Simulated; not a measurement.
The numbers below are computed, except where a source is named.
All-electron atom: Bh+ in [Rn] 5f14 6d3.5 7s2 7d0.5 (fractional occupations, a model configuration). Level of theory: Dirac Kohn-Sham, LDA (Slater exchange, Perdew-Wang correlation), spin-unpolarised, spherical densities, finite nucleus; open shells fill j = l - 1/2 first; Fermi nuclear charge, rms radius 5.97 fm (estimated from 0.836 A^(1/3) + 0.57 fm) (a radial shooting solver on a logarithmic mesh with Libxc functionals).

Normalised radial functions P(r) = r R(r) (large component), r in bohr:

r            6p3/2    5f5/2    7d3/2
0.0009338   0.0021   0.0000   0.0000
0.001307    0.0038   0.0000   0.0000
0.001843    0.0070   0.0000   0.0001
0.0026      0.0126   0.0000   0.0001
0.003667    0.0224   0.0000   0.0002
0.005173    0.0388   0.0001   0.0005
0.007239    0.0640   0.0002   0.0011
0.01021     0.1014   0.0005   0.0025
0.0144      0.1482   0.0017   0.0052
0.02032     0.1908   0.0054   0.0105
0.02866     0.1966   0.0162   0.0198
0.0401      0.1217   0.0443   0.0329
0.05657    -0.0561   0.1132   0.0456
0.0798     -0.2437   0.2529   0.0444
0.1126     -0.2176   0.4680   0.0129
0.1575      0.1110   0.6573  -0.0403
0.2222      0.3751   0.5937  -0.0637
0.3134      0.0419   0.0706  -0.0032
0.4421     -0.5029  -0.7181   0.0854
0.6236     -0.2659  -1.1969   0.0684
0.8726      0.5754  -1.0768  -0.0616
1.231       1.0119  -0.6348  -0.1743
1.736       0.7350  -0.2544  -0.1538
2.449       0.2879  -0.0667   0.0053
3.455       0.0581  -0.0101   0.2283
4.834       0.0054  -0.0008   0.3944
6.819       0.0002  0.0000   0.4131
9.619       0.0000  0.0000   0.2585
13.57       0.0000  0.0000   0.0800
19.14       0.0000  0.0000   0.0098

6p3/2: eigenvalue -49.937 eV, 4 radial nodes at r = 0.0515, 0.143, 0.321, 0.698 bohr, <r> = 1.40 bohr, 90 % of the charge inside 2.01 bohr. 5f5/2: eigenvalue -49.930 eV, 1 radial node at r = 0.324 bohr, <r> = 0.821 bohr, 90 % of the charge inside 1.26 bohr. 7d3/2: eigenvalue -3.403 eV, 4 radial nodes at r = 0.123, 0.317, 0.757, 2.43 bohr, <r> = 6.77 bohr, 90 % of the charge inside 9.90 bohr.

Run time: the calculation behind this took 0.2 s on one thread (processor not recorded).
